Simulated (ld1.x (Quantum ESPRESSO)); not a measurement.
# Building the ultrasoft potential for scandium (LDA (PZ), fully relativistic).

```json
{
 "Element": "Sc",
 "Generator": "ld1.x (Quantum ESPRESSO) 7.5",
 "Type": "ultrasoft",
 "Functional": "LDA (PZ)",
 "Relativity": "fully relativistic",
 "Frozen core": "[Ar]",
 "Valence charge": "3",
 "Reference configuration": "3d1 4s0 4p0 (charge +2)",
 "Partial waves": "4s (bound, empty): rcut 1.75, rcutus 2.35 bohr; 4s channel at -0.65 Ry: rcut 1.75, rcutus 2.35 bohr; 4p (bound, empty): rcut 2.60, rcutus 3.45 bohr; 4p channel at 0.85 Ry: rcut 2.60, rcutus 3.45 bohr; 3d (bound): rcut 1.20, rcutus 1.65 bohr; 3d channel at 0.15 Ry: rcut 1.20, rcutus 1.65 bohr",
 "Local potential": "all-electron potential smoothed inside 2.55 bohr (lloc = -2)",
 "Core correction": "none",
 "Augmentation charge": "PSQ, inside the norm-conserving radii"
}
```

Open shells are filled in proportion to 2j + 1 (rel_dist='average').

(1) Is the overlap operator S = 1 + Σ q|β⟩⟨β| positive definite (Bessel basis up to 400 Ry)?

## Answers

(1) No: its lowest eigenvalue is -0.022, in the s channel, so the generalised eigenproblem breaks down once the basis is large enough.

Test run stopped at test 1 of 7 (negative rho).

The ghost test of this file was not conclusive. Its overlap operator is not positive definite in a basis up to 400 Ry (lowest eigenvalue s -0.02), so the file is unfit for use: the generalised eigenproblem breaks down once the basis is large enough, and its test numbers describe a broken file.

Timing: the calculation behind this needed 1.1 s (wall time) on one thread (processor not recorded).
